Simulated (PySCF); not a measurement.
Broadened absorption spectrum of C4H10OSi2

Compound: C₄H₁₀OSi₂.
Cartesian coordinates in Å at the GFN2-xTB level; atoms count from 1:
```
atom  x, y, z in Å
O1    -2.291   -0.943    0.756
C2    -2.101    0.426    0.506
C3    -1.118    0.676   -0.648
C4     0.231    0.186   -0.240
C5     0.745   -1.024   -0.523
Si6    2.417   -1.082    0.372
Si7    1.531    1.018    0.885
H8    -1.422   -1.368    0.755
H9    -3.088    0.828    0.266
H10   -1.726    0.931    1.411
H11   -1.476    0.146   -1.535
H12   -1.091    1.746   -0.860
H13    0.253   -1.754   -1.155
H14    3.569   -1.254   -0.521
H15    2.498   -2.148    1.380
H16    2.037    2.269    0.305
H17    1.024    1.360    2.221
```

Computed, not measured: TDDFT CAM-B3LYP/def2-SVPD, vertical, gas phase, core orbitals frozen in the response (PySCF).

Computed states:

```
state  E (eV)       f
   S1    5.94  0.0005
   S2    6.21  0.0009
   S3    6.36   0.029
   S4    6.80  0.0005
   S5    6.85   0.022
   S6    6.95   0.051
   S7    7.04  0.0039
   S8    7.11   0.055
```

Each state is given a Gaussian of 0.4 eV full width at half maximum, with ε(max) = 2.175×10⁸ f / Δν̃ (Δν̃ the width in cm⁻¹). The width is an assumption, not a result. The curve ends short of the highest state used, and states not computed would add to its high-energy end.

(1) What does the envelope look like, and where are its maxima?

(2) On this curve, what absorbance would a 10⁻⁵ mol/L sample give at 222 nm over a 1 cm path?

(3) Coming from long wavelengths, where does ε first pass 100 L mol⁻¹ cm⁻¹?

Results:

(1) 
(E (eV), ε (L mol⁻¹ cm⁻¹)): (5.34, 0), (5.38, 0), (5.42, 0), (5.46, 1), (5.50, 1), (5.54, 2), (5.58, 4), (5.62, 6), (5.67, 11), (5.71, 16), (5.75, 24), (5.79, 34), (5.83, 50), (5.87, 74), (5.91, 110), (5.95, 168), (5.99, 254), (6.03, 379), (6.07, 550), (6.11, 767), (6.15, 1025), (6.19, 1305), (6.23, 1580), (6.27, 1817), (6.31, 1986), (6.35, 2063), (6.39, 2045), (6.43, 1949), (6.47, 1811), (6.51, 1681)

Maxima: 195 nm (6.36 eV), ε about 2100, made up of S3 (96%) (ε in L mol⁻¹ cm⁻¹; maxima over ε = 5, shares over 10%).

(2) 222 nm is 5.585 eV, where ε is about 4.1 L mol⁻¹ cm⁻¹, so A = ε c l ≈ 4.1e-05 (Beer–Lambert, with the gas-phase spectrum and the assumed width).

(3) At about 210 nm (5.90 eV), 0.04 eV below S1.

One conformer stands for the species.

Timing: the TDDFT CAM-B3LYP/def2-SVPD run behind this (17 atoms in its input) took 67 s of wall time on one thread of Arm Neoverse V1, with a peak memory of 1 GiB. The host was shared with other jobs.
